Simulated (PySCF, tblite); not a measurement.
Isomers of C9H9F, one GFN2-xTB conformer each. Single-point energies are computed at PBE0/pcSseg-1 (PySCF, gas phase, no added dispersion term), electronic only.

Problem. Rank them by PBE0/pcSseg-1 energy, lowest first (kJ/mol).
A. `[C@H]1(C#C)CC(=C\F)/C1=C/C`
B. `[CH:1]#[C:2][CH2:3][C@@H:4]1[CH2:5]/[C:6](=[CH:7]\[F:8])[C:9]1=[CH2:10]` with C2–C3–C4–C5 174°
C. `[CH3:1]/[CH:2]=[CH:3]/[c:4]1[cH:5][cH:6][cH:7][cH:8][c:9]1[F:10]` with C2–C3–C4–C5 7°
D. `C[C@@]1(F)Cc2ccccc21`

Solution. C (0.0), D (31.7), A (341.2), B (350.3).

As drawn, the lowest has an aromatic ring, which the highest lacks; the highest has a four-membered ring and a C≡C bond, which the lowest lacks. Neighbours about 10 kJ/mol apart or less (C#C[C@H]1CC(=C\F)/C1=C/C and C#CC[C@@H]1C/C(=C\F)C1=C) can change places with a better method, another conformer or zero-point energy. GFN2-xTB itself gives, in the same order: 1.1, 0.0, 256.8, 271.2. GFN2-xTB puts C[C@@]1(F)Cc2ccccc21 lowest instead; measured from each level's own lowest isomer, the values differ by up to 84.4 kJ/mol (C#C[C@H]1CC(=C\F)/C1=C/C: 256.8 against 341.2).

Problem. Which frontier levels, dipoles and rotational constants go with these structures?

Solution. 
```tsv
SMILES	HOMO (eV, PBE0/pcSseg-1)	LUMO (eV)	dipole (D)	A, B, C (MHz)
C/C=C/c1ccccc1F	-6.48	-1.10	1.52	2541, 867.0, 649.3
C[C@@]1(F)Cc2ccccc21	-7.18	-0.53	1.83	2790, 1052, 904.1
C#C[C@H]1CC(=C\F)/C1=C/C	-6.39	-0.96	1.69	1980, 885.2, 659.3
C#CC[C@@H]1C/C(=C\F)C1=C	-6.58	-1.07	0.74	3474, 682.8, 596.8
```

Problem. What happens when harmonic zero-point energies from GFN2-xTB frequencies are added?

Solution. 
```json
{"SMILES": "C/C=C/c1ccccc1F", "ZPE (kJ/mol)": "391.6", "electronic (kJ/mol)": "0.0", "with ZPE (kJ/mol)": "0.0"}
{"SMILES": "C[C@@]1(F)Cc2ccccc21", "ZPE (kJ/mol)": "395.6", "electronic (kJ/mol)": "31.7", "with ZPE (kJ/mol)": "35.6"}
{"SMILES": "C#C[C@H]1CC(=C\\F)/C1=C/C", "ZPE (kJ/mol)": "383.2", "electronic (kJ/mol)": "341.2", "with ZPE (kJ/mol)": "332.8"}
{"SMILES": "C#CC[C@@H]1C/C(=C\\F)C1=C", "ZPE (kJ/mol)": "384.0", "electronic (kJ/mol)": "350.3", "with ZPE (kJ/mol)": "342.7"}
```

The zero-point energies span 12.4 kJ/mol. The order is unchanged.

Wall time of the runs with 19 atoms in the input, where recorded: PBE0/pcSseg-1 NMR shielding in PySCF (4 runs), 28 s to 3.7 min each. They ran on one thread of AMD EPYC or Arm Neoverse N1 (where recorded). Each time covers all that its run computed. Some hosts were shared with other jobs.
